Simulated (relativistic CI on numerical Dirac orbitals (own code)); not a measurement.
# Radial parameters of Ts14+

Computed by Dirac-Coulomb-Breit CI, KLI orbitals optimised for each configuration, model QED, unscaled Slater integrals (own radial code, finite nucleus).

Slater integrals F^k, G^k are unscaled and averaged over j, outside the closed core [Xe] 4f14 5d10 5f14 6s2; ζ comes from projecting the Hamiltonian with its Breit term on Σ l·s of the shell.

- 6p6 6d3: F^2(6d,6d) = 92950, F^4(6d,6d) = 64539, ζ(6d) = 26794 cm⁻¹; <r>(6d) = 1.163, <r^2>(6d) = 1.504 (bohr units).
- 6p6 6d2 7s: F^2(6d,6d) = 93006, F^4(6d,6d) = 64558, ζ(6d) = 27078, G^2(6d,7s) = 44024 cm⁻¹; <r>(6d) = 1.161, <r^2>(6d) = 1.499, <r>(7s) = 1.483, <r^2>(7s) = 2.426 (bohr units).
- 6p6 6d2 6f: F^2(6d,6d) = 93000, F^4(6d,6d) = 64551, ζ(6d) = 27156, F^2(6d,6f) = 75726, F^4(6d,6f) = 50376, G^1(6d,6f) = 85692, G^3(6d,6f) = 54972, G^5(6d,6f) = 40350, ζ(6f) = 2999.2 cm⁻¹; <r>(6d) = 1.161, <r^2>(6d) = 1.499, <r>(6f) = 1.461, <r^2>(6f) = 2.383 (bohr units).

(1) Give the Racah parameters of the d shell in 6p6 6d3.

Averages of the first 10 configurations, taken without configuration mixing, which lowers the lowest level and can move excited configurations by several eV; other configurations of the list can lie among them:

```tsv
Configuration	Parity	States	Average energy above the lowest level (eV)
6p6 6d3	even	120	16.2
6p6 6d2 7s	even	90	45.5
6p6 6d2 6f	odd	630	90.6
6p5 6d4	odd	1260	113.1
6p6 6d2 7p	odd	270	81.7
6p6 6d 7s 7p	odd	120	111.6
6p6 6d 6f 7s	odd	280	121.1
6p6 6d2 5g	even	810	95.5
6p6 6d2 6g	even	810	150.1
6p6 6d2 7d	even	450	118.9
```

Results:

(1) B = F²/49 − 5F⁴/441 = 1165 cm⁻¹ and C = 35F⁴/441 = 5122 cm⁻¹.

Cost: the calculation behind this took 8.6 s on one thread of Arm Neoverse N1. The host was shared with other jobs, which can slow a run.
